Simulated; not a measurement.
Cartesian coordinates (Å):
```xyz
21

Si     1.7461     0.0000     1.5555
Si    -0.8731     1.5122     1.5555
Si    -0.8731    -1.5122     1.5555
Si     1.7461     0.0000    -1.5555
Si    -0.8731     1.5122    -1.5555
Si    -0.8731    -1.5122    -1.5555
O      0.7781     1.3478     1.7866
O      0.7781    -1.3478     1.7866
O      2.3422     0.0000     0.0000
O     -1.5562     0.0000     1.7865
O     -1.1711     2.0286     0.0000
O     -1.1711    -2.0286     0.0000
O      0.7781     1.3478    -1.7866
O      0.7781    -1.3478    -1.7866
O     -1.5562     0.0000    -1.7865
H      2.8826     0.0000     2.5022
H     -1.4413     2.4965     2.5022
H     -1.4414    -2.4965     2.5022
H      2.8826     0.0000    -2.5022
H     -1.4414     2.4965    -2.5022
H     -1.4414    -2.4965    -2.5022
```
Charge 0, multiplicity 1.

**Question.** Predict the HOMO–LUMO gap, vertical ionisation energy (Delta-SCF), LUMO, HOMO and total energy from PBE0-D3(BJ)/def2-SVP // PBE-D3(BJ)/def2-SVP.

**Answer.** 
- HOMO–LUMO gap: 10.15 eV
- vertical ionisation energy (Delta-SCF): 11.09 eV
- LUMO: 0.67 eV
- HOMO: -9.47 eV
- total energy: -2415.9931 Ha
